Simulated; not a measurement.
Species: neutral nobelium. Configuration: [Rn] 5f14 7s2.

Method: scalar-relativistic Kohn-Sham, r2SCAN, spin-polarised, spherical densities, finite nucleus; meta-GGA in the generalised Kohn-Sham scheme; Fermi nuclear charge, rms radius 5.9 fm (estimated from 0.836 A^(1/3) + 0.57 fm); computed with a radial shooting solver on a logarithmic mesh with Libxc functionals.

Energy parts (eV):
total: -994469.91
kinetic: 1229047.48
electron-nucleus: -2572922.06
Hartree: 364960.05
exchange-correlation: -15555.37

Orbitals (lengths in bohr, moments of r in powers of bohr; r(90%) holds 90 % of the orbital's charge):
| orbital | occ. | eigenvalue (eV) | r(90%) | <r> | <r^4> | <1/r> |
|---|---|---|---|---|---|---|
| 1s | 2 | -150095.3 | 0.0218 | 0.01161 | 1.106e-07 | 149.8 |
| 2s | 2 | -29282.96 | 0.0765 | 0.04868 | 0.00001432 | 35.42 |
| 2p | 6 | -23306.82 | 0.0770 | 0.04691 | 0.00001474 | 27.63 |
| 3s | 2 | -7642.599 | 0.186 | 0.1260 | 0.0005031 | 12.90 |
| 3p | 6 | -6017.192 | 0.199 | 0.1328 | 0.0006589 | 10.76 |
| 3d | 10 | -4824.406 | 0.188 | 0.1216 | 0.0005190 | 9.830 |
| 4s | 2 | -2064.929 | 0.386 | 0.2701 | 0.009654 | 5.650 |
| 4p | 6 | -1535.146 | 0.426 | 0.2955 | 0.01424 | 4.821 |
| 4d | 10 | -1078.223 | 0.450 | 0.3054 | 0.01749 | 4.341 |
| 4f | 14 | -622.8397 | 0.451 | 0.2946 | 0.01742 | 3.995 |
| 5s | 2 | -477.4224 | 0.771 | 0.5476 | 0.1564 | 2.611 |
| 5p | 6 | -307.7320 | 0.883 | 0.6223 | 0.2682 | 2.209 |
| 5d | 10 | -149.5838 | 1.04 | 0.7167 | 0.5122 | 1.861 |
| 6s | 2 | -65.1583 | 1.73 | 1.211 | 3.919 | 1.101 |
| 6p | 6 | -26.5815 | 2.28 | 1.561 | 11.95 | 0.8283 |
| 5f | 14 | -6.0456 | 1.70 | 1.054 | 4.917 | 1.283 |
| 7s | 2 | -4.2125 | 5.68 | 3.817 | 444.0 | 0.3256 |
| 7p | 0 | -0.5108 | 8.14 | 5.514 | 2144 | 0.2220 |

The highest occupied level is 7s at -4.212 eV. The density falls to 0.001 e/bohr^3 at r = 4.99 bohr.

The run behind this needed 0.34 s of wall time on one thread of Arm Neoverse V2. The host was shared, so the time is rough.
